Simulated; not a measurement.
All-electron atom: the protactinium ion Pa3+ in [Rn] 5f2. Calculated with a radial shooting solver on a logarithmic mesh with Libxc functionals: scalar-relativistic Kohn-Sham, BP86, spin-polarised, spherical densities, finite nucleus; open shells are filled with parallel spins first (spin-orbit coupling, left out, can overturn this in heavy ions); Fermi nuclear charge, rms radius 5.6995 fm.

Unscreened Slater integrals over Kohn-Sham orbitals (eV). They are taken over the spin-up orbitals. Empty in this configuration: 6d.

integral,value
"F0(5f,5f)",16.781
"F2(5f,5f)",8.2685
"F4(5f,5f)",5.3437
"F6(5f,5f)",3.8995
"F0(5f,6p)",14.592
"F2(5f,6p)",6.8988
"G2(5f,6p)",5.1125
"G4(5f,6p)",3.7008
"F0(5f,6s)",16.412
"G3(5f,6s)",5.6283
"F0(5f,5d)",20.210
"F2(5f,5d)",9.1493
"F4(5f,5d)",5.7562
"G1(5f,5d)",10.490
"G3(5f,5d)",6.4392
"G5(5f,5d)",4.5773
"F0(5f,6d)",11.363
"F2(5f,6d)",4.3384
"F4(5f,6d)",2.4681
"G1(5f,6d)",2.9349
"G3(5f,6d)",2.1728
"G5(5f,6d)",1.6315
"F0(6p,6p)",13.457
"F2(6p,6p)",7.3988
"F0(6p,6s)",14.607
"G1(6p,6s)",9.1919
"F0(6p,5d)",16.354
"F2(6p,5d)",5.5213
"G1(6p,5d)",1.6814
"G3(6p,5d)",1.5951
"F0(6p,6d)",10.920
"F2(6p,6d)",5.3536
"G1(6p,6d)",5.8282
"G3(6p,6d)",3.6996
"F0(6s,6s)",16.287
"F0(6s,5d)",19.141
"G2(6s,5d)",3.3930
"F0(6s,6d)",11.400
"G2(6s,6d)",2.9314
"F0(5d,5d)",26.958
"F2(5d,5d)",14.299
"F4(5d,5d)",9.7284
"F0(5d,6d)",12.130
"F2(5d,6d)",2.8231
"F4(5d,6d)",1.2294
"G0(5d,6d)",0.52507
"G2(5d,6d)",0.68733
"G4(5d,6d)",0.58848
"F0(6d,6d)",9.5773
"F2(6d,6d)",5.2106
"F4(6d,6d)",3.5270

Derived for the open shells (J is the average intra-shell exchange parameter used in DFT+U). 5f: F4/F2 = 0.646, F6/F2 = 0.472, J = (286 F2 + 195 F4 + 250 F6)/6435 = 0.6809 eV.

Run time: the run behind this took 0.31 s on one thread (processor not recorded).
